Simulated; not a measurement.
Correlation energies from several functionals, in hartree. Species: Hs+ [Rn] 5f14 6d5 7s2; K4+ [Ne] 3s2 3p3; Ac11+ [Xe] 4f14 5d10. All-electron calculation, non-relativistic Kohn-Sham, PBE, spin-polarised, spherical densities, point nucleus. Program: a radial shooting solver on a logarithmic mesh with Libxc functionals. Every spin shell is full or empty, so the densities are truly spherical. Functionals are evaluated on that one density, not self-consistently.

functional      Hs+       K4+    Ac11+
PW92        -11.620   -1.2617  -8.7303
VWN5        -11.665   -1.2682  -8.7649
Wigner      -5.7294  -0.71596  -4.2857
PBEsol      -7.8106  -0.67496  -5.6981
P86         -7.8576  -0.65935  -5.7416
revTPSS     -7.0665  -0.59263  -5.1334
B95         -8.7971  -0.69787  -6.4567
Tao-Mo      -6.8995  -0.52768  -4.9969

Cost: 3 timed runs behind this took 0.28 to 0.83 s of wall time each, on one thread (processor not recorded).
